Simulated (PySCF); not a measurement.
CHF3, charge +1, doublet, at a GFN2-xTB geometry (a state made from the parent by changing its charge; the spin is typed, not shown lowest). Base run: PySCF with B3LYP/def2-SVP.

The PySCF input:
```python
from pyscf import gto, scf, dft

mol = gto.Mole()
mol.atom = '''
    F     1.124502   -0.567534   -0.062268
    C     0.003383    0.023719    0.227829
    F    -1.047776   -0.701701   -0.016047
    F    -0.081336    1.236905   -0.232225
    H     0.021201    0.148657    1.427883
'''
mol.basis = 'def2-svp'
mol.charge = 1
mol.spin = 1
mol.verbose = 4
mol.build()

mf = dft.UKS(mol)
mf.xc = 'b3lyp'
mf.kernel()
mo_i, mo_e, stable_i, stable_e = mf.stability(internal=True, external=False, return_status=True, nroots=6, tol=1e-6)
print('internally stable:', stable_i, ' externally stable:', stable_e)
if not stable_i:
    umf = mf.copy()
    umf.scf_summary = {}
    umf.kernel(umf.make_rdm1(mo_i, mf.mo_occ))
```

The bond that is stretched is that between atoms 4 and 2. A test that says stable can miss a lower solution.

Variants of this job, named by their change:

| change | ΔE vs base (eV) | <S^2> | stability test says |
|---|---|---|---|
| base | 0.00 | 0.754 | internally stable (external not tested) |
| bond × 1.25 | 1.17 | 0.761 | internally stable (external not tested) |
| bond × 1.5 | 1.96 | 0.754 | internally stable (external not tested) |
| bond × 1.8 | 2.18 | 0.754 | internally stable (external not tested) |
| bond × 2.2 | 2.44 | 0.754 | internally stable (external not tested) |
| bond × 3.0 | 2.77 | 0.751 | internal instability |

On stretching, the SCF can end on different states; <S^2> shows the spin contamination of each.
